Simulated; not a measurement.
Species: U24+. Configuration: [Xe] 4f14. All-electron calculation, scalar-relativistic Kohn-Sham, PBE, spin-polarised, spherical densities, finite nucleus; Fermi nuclear charge, rms radius 5.8571 fm. Program: a radial shooting solver on a logarithmic mesh with Libxc functionals.

Unscreened Slater integrals over Kohn-Sham orbitals (eV). They are taken over the spin-up orbitals.

\begin{tabular}{lr}
integral & value \\ \hline
F0(5p,5p) & 35.247 \\
F2(5p,5p) & 19.062 \\
F0(5p,5s) & 36.719 \\
G1(5p,5s) & 24.534 \\
F0(5p,4f) & 43.026 \\
F2(5p,4f) & 14.119 \\
G2(5p,4f) & 4.3905 \\
G4(5p,4f) & 4.0867 \\
F0(5p,4d) & 42.904 \\
F2(5p,4d) & 14.395 \\
G1(5p,4d) & 4.0472 \\
G3(5p,4d) & 4.1275 \\
F0(5s,5s) & 38.501 \\
F0(5s,4f) & 46.170 \\
G3(5s,4f) & 5.4442 \\
F0(5s,4d) & 46.028 \\
G2(5s,4d) & 5.4309 \\
F0(4f,4f) & 71.152 \\
F2(4f,4f) & 36.893 \\
F4(4f,4f) & 23.870 \\
F6(4f,4f) & 17.396 \\
F0(4f,4d) & 69.551 \\
F2(4f,4d) & 34.670 \\
F4(4f,4d) & 22.494 \\
G1(4f,4d) & 37.782 \\
G3(4f,4d) & 25.224 \\
G5(4f,4d) & 18.279 \\
F0(4d,4d) & 69.003 \\
F2(4d,4d) & 35.204 \\
F4(4d,4d) & 23.787 \\
\end{tabular}

Time and hardware: the calculation behind this took 0.27 s on one thread (processor not recorded).
